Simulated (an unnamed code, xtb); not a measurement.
PBE against B3LYP (VWN5) for GeF3(OH), multiplicity 1. Each level is taken at its own relaxed geometries (xtb for GFN2-xTB; the unnamed code for the rest; where no basis is named, def2-TZVP; DFT functionals carry a dispersion term only where D3 is named).

The structure compared is the lowest at B3LYP (VWN5) among those that both levels reach and that pass the checks made (modes over 15 cm⁻¹, clear bonding, no singlet with degenerate open orbitals and, where defined, T1 under 0.022 for singlets or 0.03 for open shells and <S²> within 0.1 of the pure value). Its geometry at B3LYP (VWN5):

```xyz
6

Ge     0.1363    -0.3138     0.1242
F     -0.1828    -1.1584     1.5708
F     -0.2120    -1.3482    -1.1979
F      1.8172     0.0149     0.0470
O     -0.8332     1.1302     0.1225
H     -0.7255     1.6753    -0.6665
```
Charge 0, spin multiplicity 1.

| quantity | GFN2-xTB | PBE | B3LYP (VWN5) | PBE − B3LYP (VWN5) |
|---|---|---|---|---|
| Cs saddle (mode on H atoms) above the Cs minimum (kcal/mol) | - | 0.1 | 0.1 | 0.0 |
| mean F–Ge bond (Å) | 1.686 | 1.726 | 1.711 | +0.015 |
| mean O–Ge bond (Å) | 1.676 | 1.755 | 1.739 | +0.015 |
| mean O–H bond (Å) | 0.960 | 0.974 | 0.965 | +0.009 |
| highest mode (cm⁻¹) | 3566 | 3712 | 3816 | -104 |
| harmonic zero-point energy (kcal/mol) | 10.99 | 12.51 | 12.92 | -0.41 |

A dash: that level gave no like point that passes the checks.

Energy differences are electronic, without zero-point terms. The ab initio and DFT runs are restricted. Only some starts were tried; other isomers or loose complexes may lie lower. Modes are matched by rank, not by symmetry. 

B3LYP (VWN5) is itself an approximate functional, so these are differences between two approximations. Differences are taken before rounding.
Bonds are judged by distance (1.2 times the sum of covalent radii, 1.32 for bridging hydrogen, 1.5 where pieces are held stiffly; atoms across a flat four-ring of two O, N, S or halogen bridges, and doubly bridged s-block atoms, are not joined).
